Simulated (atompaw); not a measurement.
How hard is this O PAW (atompaw) potential?

```json
{
 "Element": "oxygen",
 "Generator": "atompaw 4.2.0.5",
 "Type": "PAW",
 "Functional": "PBE",
 "Relativity": "scalar-relativistic",
 "Frozen core": "[He]",
 "Valence charge": "6",
 "Reference configuration": "2s2 2p4",
 "Partial waves": "2s (bound): rc 1.00 bohr; 2s channel at 1.15 Ry: rc 1.30 bohr; 2p (bound): rc 1.30 bohr; 2p channel at 0.8 Ry: rc 1.30 bohr",
 "Local potential": "troulliermartins scheme with l = 2 at 0 Ry, radius 0.95 bohr",
 "Core correction": "smooth core density matched at 1.00 bohr",
 "Augmentation charge": "besselshape compensation charge, radius 1.00 bohr; PAW radius 1.30 bohr; waves and projectors: custom polynom vanderbiltortho"
}
```

The pseudo-atom Hamiltonian at the reference potential is diagonalised in spherical Bessel functions j_l(qr) that vanish at 20 bohr, with q² up to the cutoff. All-electron valence levels (Ry): 2s -1.7611, 2p -0.6637.

Problem. How do the lowest levels (Ry) of each channel move with the cutoff, and are there ghosts?

Solution.

| cutoff (Ry) | s #1 | s #2 | p #1 | d #1 | d #2 | f #1 | Σ f·Δε (mRy) |
| --- | --- | --- | --- | --- | --- | --- | --- |
| 8 | -1.6932 | -0.0101 | -0.0964 | 0.0789 | 0.1872 | 0.1203 | 2405.2 |
| 15 | -1.7536 | -0.0122 | -0.3873 | 0.0789 | 0.1872 | 0.1203 | 1121.1 |
| 25 | -1.7564 | -0.0123 | -0.6168 | 0.0789 | 0.1871 | 0.1203 | 197.3 |
| 45 | -1.7602 | -0.0123 | -0.6632 | 0.0789 | 0.1871 | 0.1203 | 4.3 |
| 60 | -1.7611 | -0.0124 | -0.6633 | 0.0789 | 0.1871 | 0.1203 | 2.0 |
| 90 | -1.7611 | -0.0124 | -0.6637 | 0.0789 | 0.1871 | 0.1203 | 0.2 |
| 400 | -1.7611 | -0.0124 | -0.6637 | 0.0789 | 0.1871 | 0.1203 | 0.0 |

Result: no extra level below or beside the all-electron valence levels (s, p, d, f tested); 10 mRy is reached at 40 Ry and 1 mRy at 70 Ry.

The atompaw run behind this needed 1.1 s (wall time) on one thread (processor not recorded).
